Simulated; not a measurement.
Ru V, 40 electrons, occupied as [Kr] 4d3 4f1 (not the ground configuration). Calculated with a radial shooting solver on a logarithmic mesh with Libxc functionals: scalar-relativistic Kohn-Sham, B86b exchange with PBE correlation, spin-unpolarised, spherical densities, finite nucleus; Fermi nuclear charge, rms radius 4.4809 fm.

Radial electron density D(r) = 4 pi r^2 rho(r):

| r (bohr) | D(r) (e/bohr) |
|---|---|
| 0.001759 | 2.675 |
| 0.002015 | 3.383 |
| 0.002327 | 4.324 |
| 0.002688 | 5.501 |
| 0.003104 | 6.966 |
| 0.003585 | 8.770 |
| 0.00414 | 10.97 |
| 0.004743 | 13.46 |
| 0.005477 | 16.57 |
| 0.006326 | 20.20 |
| 0.007306 | 24.34 |
| 0.008437 | 28.96 |
| 0.009744 | 33.92 |
| 0.01116 | 38.77 |
| 0.01289 | 43.83 |
| 0.01489 | 48.45 |
| 0.0172 | 52.26 |
| 0.01986 | 54.85 |
| 0.02293 | 55.94 |
| 0.02649 | 55.43 |
| 0.03035 | 53.69 |
| 0.03505 | 51.11 |
| 0.04047 | 48.71 |
| 0.04674 | 47.65 |
| 0.05398 | 48.90 |
| 0.06234 | 52.82 |
| 0.07142 | 58.41 |
| 0.08249 | 64.70 |
| 0.09526 | 69.08 |
| 0.11 | 69.43 |
| 0.1271 | 65.02 |
| 0.1467 | 57.24 |
| 0.1681 | 49.72 |
| 0.1942 | 45.00 |
| 0.2242 | 45.47 |
| 0.259 | 49.79 |
| 0.2991 | 53.90 |
| 0.3454 | 53.45 |
| 0.3957 | 47.19 |
| 0.457 | 36.16 |
| 0.5278 | 24.77 |
| 0.6095 | 16.83 |
| 0.7039 | 13.52 |
| 0.8129 | 13.28 |
| 0.9388 | 13.43 |
| 1.076 | 12.34 |
| 1.242 | 9.739 |
| 1.435 | 6.596 |
| 1.657 | 3.903 |
| 1.913 | 2.100 |
| 2.21 | 1.102 |
| 2.532 | 0.6361 |
| 2.924 | 0.3944 |
| 3.377 | 0.2569 |
| 3.9 | 0.1579 |
| 4.504 | 0.08385 |
| 5.201 | 0.03615 |
| 5.959 | 0.01287 |
| 6.882 | 0.003196 |
| 7.948 | 0.0005552 |

D(r) has 4 maxima, at r = 0.0235, 0.103, 0.319, 0.902 bohr, and minima at 0.0467, 0.205, 0.763 bohr, inside which lie 2.02, 11.08, 29.26 electrons.

Timing: the run behind this took 0.08 s of wall time on one thread (processor not recorded).
